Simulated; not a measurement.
All-electron atom: Ni III in [Ar] 3d8.

Method: Dirac Kohn-Sham, PBE, spin-unpolarised, spherical densities, point nucleus; open shells are shared between the two j in proportion to 2j + 1; speed of light set to 171.295 atomic units (1.25 times the physical value, a model run); computed with a radial shooting solver on a logarithmic mesh with Libxc functionals.

Energy parts (hartree):
part                       energy
total                 -1515.01077
kinetic                1530.11594
electron-nucleus      -3612.56531
Hartree                 630.08622
exchange-correlation    -62.64762

Orbitals (lengths in bohr, moments of r in powers of bohr; r(max) is where P^2 peaks):
| orbital | occ. | eigenvalue (hartree) | r(max) |
|---|---|---|---|
| 1s1/2 | 2 | -301.2678 | 0.03567 |
| 2s1/2 | 2 | -36.52863 | 0.2057 |
| 2p1/2 | 2 | -31.96329 | 0.1641 |
| 2p3/2 | 4 | -31.55550 | 0.1658 |
| 3s1/2 | 2 | -4.76169 | 0.6428 |
| 3p1/2 | 2 | -3.37053 | 0.6455 |
| 3p3/2 | 4 | -3.31931 | 0.6504 |
| 3d3/2 | 3.2 | -1.04841 | 0.6292 |
| 3d5/2 | 4.8 | -1.04262 | 0.6310 |

The highest occupied level is 3d5/2 at -28.371 eV. The density falls to 0.001 e/bohr^3 at r = 2.97 bohr.

Timing: the run behind this needed 0.07 s on one thread (processor not recorded).
